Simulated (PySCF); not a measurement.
# Atomic charges against the basis set

Compound: C₃H₁₀SSi.
Numbering: `[CH3:1][S:2][CH2:3][CH2:4][SiH3:5]` (hydrogens: H6, H7, H8 on C1; H9, H10 on C3; H11, H12 on C4; H13, H14, H15 on Si5)

PBE0 throughout (PySCF), one geometry, spherical d and f functions. Isolated species at its PBE0-D3(BJ)/def2-SVP geometry (one conformer only). Atoms taken as equivalent share a column and are averaged. The first 7 of 9 kinds of atom are listed.

Mulliken charges (e):

```tsv
basis	functions	C1	S2	C3	C4	Si5	H6/H7/H8	H9/H10
STO-3G	43	-0.320	+0.132	-0.226	-0.302	+0.537	+0.082	+0.077
6-31G	73	-0.746	+0.272	-0.581	-0.623	+0.535	+0.204	+0.212
pcSseg-0	73	-0.911	+0.230	-0.747	-0.932	+0.555	+0.274	+0.290
6-31G*	98	-0.683	+0.124	-0.501	-0.548	+0.356	+0.207	+0.210
cc-pVDZ	128	-0.191	-0.060	-0.178	-0.182	+0.218	+0.079	+0.080
def2-SVP	128	-0.176	-0.104	-0.168	-0.278	+0.354	+0.083	+0.086
6-311+G(2d,p)	211	-0.645	+0.112	-0.161	-0.670	+0.375	+0.170	+0.172
aug-cc-pVDZ	213	+0.218	+0.335	+0.200	+0.327	-0.541	-0.127	-0.219
def2-TZVP	227	-0.389	-0.093	-0.213	-0.343	+0.149	+0.142	+0.139
IGLO-III	293	-0.563	+0.195	-0.407	-0.454	+0.698	+0.152	+0.156
cc-pVTZ	298	-0.286	-0.095	-0.200	-0.260	+0.151	+0.110	+0.118
```

IAO charges (e):

| basis | functions | C1 | S2 | C3 | C4 | Si5 | H6/H7/H8 | H9/H10 |
| --- | --- | --- | --- | --- | --- | --- | --- | --- |
| STO-3G | 43 | -0.495 | +0.195 | -0.350 | -0.509 | +0.641 | +0.130 | +0.126 |
| 6-31G | 73 | -0.522 | +0.057 | -0.337 | -0.515 | +0.440 | +0.162 | +0.157 |
| pcSseg-0 | 73 | -0.520 | +0.065 | -0.345 | -0.529 | +0.434 | +0.161 | +0.157 |
| 6-31G* | 98 | -0.505 | +0.080 | -0.328 | -0.528 | +0.568 | +0.153 | +0.147 |
| cc-pVDZ | 128 | -0.502 | +0.082 | -0.326 | -0.526 | +0.564 | +0.151 | +0.146 |
| def2-SVP | 128 | -0.493 | +0.086 | -0.323 | -0.525 | +0.585 | +0.148 | +0.143 |
| 6-311+G(2d,p) | 211 | -0.517 | +0.085 | -0.337 | -0.543 | +0.597 | +0.156 | +0.150 |
| aug-cc-pVDZ | 213 | -0.509 | +0.074 | -0.329 | -0.532 | +0.565 | +0.155 | +0.149 |
| def2-TZVP | 227 | -0.519 | +0.092 | -0.339 | -0.546 | +0.606 | +0.155 | +0.150 |
| IGLO-III | 293 | -0.521 | +0.094 | -0.340 | -0.546 | +0.605 | +0.155 | +0.150 |
| cc-pVTZ | 298 | -0.518 | +0.086 | -0.337 | -0.543 | +0.591 | +0.156 | +0.151 |

Hirshfeld charges (e):

| basis | functions | C1 | S2 | C3 | C4 | Si5 | H6/H7/H8 | H9/H10 |
| --- | --- | --- | --- | --- | --- | --- | --- | --- |
| STO-3G | 43 | -0.048 | -0.009 | -0.019 | -0.095 | +0.344 | +0.015 | +0.010 |
| 6-31G | 73 | -0.105 | -0.059 | -0.053 | -0.143 | +0.279 | +0.045 | +0.044 |
| pcSseg-0 | 73 | -0.110 | -0.020 | -0.058 | -0.144 | +0.307 | +0.041 | +0.033 |
| 6-31G* | 98 | -0.102 | -0.068 | -0.051 | -0.143 | +0.280 | +0.045 | +0.045 |
| cc-pVDZ | 128 | -0.117 | -0.024 | -0.065 | -0.152 | +0.303 | +0.043 | +0.041 |
| def2-SVP | 128 | -0.120 | -0.013 | -0.067 | -0.156 | +0.311 | +0.043 | +0.040 |
| 6-311+G(2d,p) | 211 | -0.127 | -0.013 | -0.082 | -0.166 | +0.312 | +0.045 | +0.045 |
| aug-cc-pVDZ | 213 | -0.134 | -0.006 | -0.085 | -0.171 | +0.310 | +0.046 | +0.045 |
| def2-TZVP | 227 | -0.128 | -0.015 | -0.079 | -0.165 | +0.306 | +0.046 | +0.045 |
| IGLO-III | 293 | -0.134 | +0.005 | -0.085 | -0.169 | +0.304 | +0.045 | +0.043 |
| cc-pVTZ | 298 | -0.129 | -0.018 | -0.077 | -0.163 | +0.304 | +0.046 | +0.045 |

Some averages cover members that differ in this geometry, most widely: H6/H7/H8, Mulliken in aug-cc-pVDZ -0.172 to -0.095; H6/H7/H8, IAO in 6-31G +0.153 to +0.178 e.

Task: Which scheme is steadiest as the basis changes?

Result: Largest range over the bases for any column: Hirshfeld 0.09 e, IAO 0.21 e, Mulliken 1.26 e. Hirshfeld charges move least and Mulliken charges most, counted in e. Without the minimal STO-3G basis the ranges are Hirshfeld 0.07, IAO 0.17, Mulliken 1.26 e.

Task: How much do the charges still move between the two largest bases, IGLO-III and cc-pVTZ?

Result: At most, over all atoms: Mulliken 0.547 e, IAO 0.014 e, Hirshfeld 0.023 e.

Task: What do the same runs give for the total energy, the frontier levels and the dipole moment?

Result: 
| basis | energy (Eh) | HOMO (eV) | LUMO (eV) | μ (D) |
| --- | --- | --- | --- | --- |
| STO-3G | -798.4738 | -3.04 | 6.83 | 0.87 |
| 6-31G | -807.4730 | -6.29 | 1.20 | 1.64 |
| pcSseg-0 | -806.5094 | -6.45 | 1.04 | 1.69 |
| 6-31G* | -807.5593 | -6.23 | 1.12 | 1.43 |
| cc-pVDZ | -807.6027 | -6.23 | 1.05 | 1.26 |
| def2-SVP | -807.2981 | -6.23 | 1.01 | 1.28 |
| 6-311+G(2d,p) | -807.6553 | -6.35 | -0.03 | 1.35 |
| aug-cc-pVDZ | -807.6135 | -6.36 | -0.21 | 1.36 |
| def2-TZVP | -807.6665 | -6.33 | 0.55 | 1.28 |
| IGLO-III | -807.6701 | -6.30 | 0.43 | 1.20 |
| cc-pVTZ | -807.6720 | -6.34 | 0.62 | 1.29 |

The dipole is fixed by the density alone, so its range of 0.82 D shows that the density itself changes with the basis, not only its division among atoms.

Cost: 11 timed runs behind this (inputs of 15 atoms) took 3.8 to 64 s of wall time each (median 18 s), on one thread of Arm Neoverse V1 or Intel Xeon Platinum 8488C. For example: PBE0/STO-3G NMR shielding, 3.8 s; PBE0/6-31G NMR shielding, 7.4 s; PBE0/cc-pVDZ NMR shielding, 15 s; PBE0/6-311+G(2d,p) NMR shielding, 34 s; PBE0/def2-TZVP NMR shielding, 44 s; PBE0/cc-pVTZ NMR shielding, 64 s. Each time covers all that its run computed. The hosts were shared, so the times are rough.
